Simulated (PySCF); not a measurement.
Results of a calculation; reference values are marked as such.
# C2H9GeSi

The system: C2H9GeSi, a small molecule (built as: Si site whose three back bonds go to CH3, CH3, GeH3); neutral, doublet. The structure, one conformer, was relaxed in the gas phase by PBE0-D3(BJ)/def2-SVP. No frequency run checks that it is a minimum.

SMILES: C[Si](C)[GeH3]

Coordinates in Å:
```
Si1     0.549    0.310    0.259
C2      0.618   -1.309    1.232
C3     -0.801    1.447    0.934
Ge4     0.290   -0.077   -2.076
H5      0.771   -1.113    2.305
H6      1.443   -1.947    0.881
H7     -0.322   -1.875    1.120
H8     -0.809    2.411    0.402
H9     -0.639    1.650    2.004
H10    -1.797    0.987    0.822
H11     1.466   -0.910   -2.624
H12    -1.013   -0.846   -2.406
H13     0.249    1.255   -2.851
```

EPR values by unrestricted B3LYP, IGLO-III on C Si, def2-TZVP-core on Ge, pcH-1 on H (-core: s and p functions uncontracted, three tight s functions added).

Question: Predict g and the largest hyperfine couplings. Where does the spin sit?

Answer: g = 2.0013, 2.0038, 2.0046. The spin sits on Si1 (91 %, bonded to 2 C + 1 Ge) by Mulliken populations.
| atom | isotope | isotropic (MHz) | dipolar, principal values (MHz) |
| --- | --- | --- | --- |
| Si1 | 29Si | -448.6 | -160.5, 80.2, 80.3 |
| H12 | 1H | 76.3 | -1.7, -0.7, 2.4 |
| H10 | 1H | 63.1 | -3.7, 0.2, 3.5 |
| H7 | 1H | 62.9 | -3.7, 0.2, 3.5 |
| Ge4 | 73Ge | -24.6 | -4.5, 1.5, 3.0 |
| C3 | 13C | 17.7 | -3.3, -3.0, 6.3 |

Question: How do the isotropic couplings move with BHandHLYP?

Answer: Si1 -448.6 to -480.4 MHz, H12 76.3 to 73.8 MHz, H10 63.1 to 61.9 MHz, H7 62.9 to 61.7 MHz.

Hyperfine couplings lack scalar relativity, which matters from Cu on.

Of two timed runs behind this (inputs of 13 atoms), the shorter took 2.1 min of wall time and the longer 2.4 min, on one thread of Arm Neoverse V2. The hosts were shared, so the times are rough.
